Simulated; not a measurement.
The gradient vanishes at this geometry of [WF6]+.

```xyz
7

W     -0.0619    -0.0358     0.0366
F      0.8170    -1.1029    -1.5381
F     -1.0307     0.7181     1.4906
F     -0.8296     0.9126    -1.2880
F     -0.7494    -1.7459    -0.4368
F      0.4789     1.8510     0.7711
F      1.3760    -0.5970     0.9646
```
Charge +1, spin multiplicity 4.

Minimum or saddle, according to B3LYP (VWN5)/def2-TZVP with def2 ECPs, unrestricted?

Minimum. Modes (cm⁻¹): 104, 141, 169, 175, 182, 202, 267, 270, 316, 327, 368, 622 (the lowest ones). At this level the state lies 93.7 kcal/mol above the end found at multiplicity 2. At this point <S²> = 3.76. Spin–orbit coupling is left out, which matters for heavy atoms.
